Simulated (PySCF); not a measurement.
Heavy-atom effects in [RuCp(CO)2(CS)]+ ([O+]#[C-]->[Ru+2]1234(<-[C-]#[O+])(<-[C-]#[S+])<-[cH]5[cH]->1[cH]->2[cH-]->3[cH]->45, [C8H5O2RuS]+)

Geometry:
```
atom   x (Å)   y (Å)   z (Å)
 Ru1   0.013   0.123  -0.605
  C2   0.747  -1.139   1.089
  C3  -0.680  -1.169   1.097
  C4  -1.157   0.154   1.304
  C5  -0.012   1.011   1.473
  C6   1.151   0.216   1.346
  H7   1.408  -1.998   0.980
  H8  -1.300  -2.054   0.949
  H9  -2.201   0.456   1.380
 H10  -0.038   2.081   1.681
 H11   2.179   0.571   1.428
 C12   1.584   0.320  -1.670
 O13   2.535   0.434  -2.274
 C14  -0.827   1.608  -1.459
 O15  -1.339   2.498  -1.938
 C16  -0.733  -1.060  -1.871
 S17  -1.358  -2.053  -2.849
```

Total charge +1.

Level of theory for the GIAO shieldings: PBE0/pcSseg-1 (x2c-TZVPall-2c with s functions decontracted on Ru, pcSseg-1 with s functions decontracted on S), gas phase, finite nuclei, PBE0-D3(BJ)/def2-SVP geometry (PySCF 2.14.0).

Equivalent atoms are averaged.

Isotropic shieldings, SFX2C-1e:
```
           atoms  σ (ppm)
             Ru1      309
             S17     85.8
         O13/O15   -108.8
  C2/C3/C4/C5/C6     87.3
         C12/C14    -30.2
             C16   -139.1
H7/H8/H9/H10/H11    25.53
```

(1) What does spin–orbit coupling add to each value?

(2) How much does spin–orbit coupling lower the total energy, and what happens to the HOMO–LUMO gap?

## Answers

(1) 
```
           atoms  place against the nearest atom past Zn  spin change  σ, full (ppm)
             Ru1                                  itself         +546            854
             S17                            2 bonds away        +26.5          112.3
         O13/O15                            2 bonds away         +1.7         -107.1
  C2/C3/C4/C5/C6                                  bonded         +1.0           88.3
         C12/C14                                  bonded        +15.0          -15.1
             C16                                  bonded        +19.9         -119.3
H7/H8/H9/H10/H11                            2 bonds away        -0.16          25.37
```

Spin change: spin–orbit X2C less spin-free X2C; at a heavy nucleus it also holds the spin-dependent field terms, which shield all compounds of the element alike (a few ppm at F already). Among H and C the largest spin change is at C16 (bonded): shielded by 19.9 ppm, so its chemical shift falls against a spin-free estimate.

(2) With screened-nuclear spin–orbit coupling the energy falls by 9.7 eV, nearly all of it in the cores of the heavy atoms; the gap goes from 5.73 to 5.71 eV.

Time and hardware: of two timed runs behind this (inputs of 17 atoms), the shorter needed 4.5 min of wall time and the longer 18 min, on one thread of Arm Neoverse V1. The hosts were shared with other jobs, which can slow a run.
